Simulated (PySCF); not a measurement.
## U(67+): ionisation energy

U(67+) [Ar] 3d7 (4F) → U(68+) [Ar] 3d6 (5D), as a difference of total energies. Calculation: PySCF 2.14, in an uncontracted even-tempered set (17 s from 20 bohr⁻², ratio 2.5; 13 p from 26 bohr⁻², ratio 2.5; 7 d from 26 bohr⁻², ratio 2.5; 4 f from 100 bohr⁻², ratio 2.7; 3 g from 150 bohr⁻², ratio 2.7); the spin-free X2C one-electron Hamiltonian (Gaussian nucleus). Correlated levels: outer shells: [Ne] frozen; virtual orbitals above 40 to 60 times the deepest correlated orbital energy dropped. The calculations carry no spin-orbit coupling.

```
                method  ionisation energy (eV)
                   UHF                  7983.1
                   LDA                  7980.8
                   PBE                  7982.8
                  PBE0                  7983.5
                r2SCAN                  7985.7
                M06-2X                  7982.5
                  BP86                  7984.0
    MP2 (outer shells)                  7984.3
SCS-MP2 (outer shells)                  7984.5
```

Spin-orbit coupling is strong in these open shells (close to jj coupling). The scalar numbers leave it out and a first-order estimate fails, so it can dominate the gap to the real levels.

Breit and QED terms and the two-electron picture change are absent.

For comparison: 7910 ± 40 eV (theoretical estimate listed by NIST; NIST Atomic Spectra Database, ionization energies).
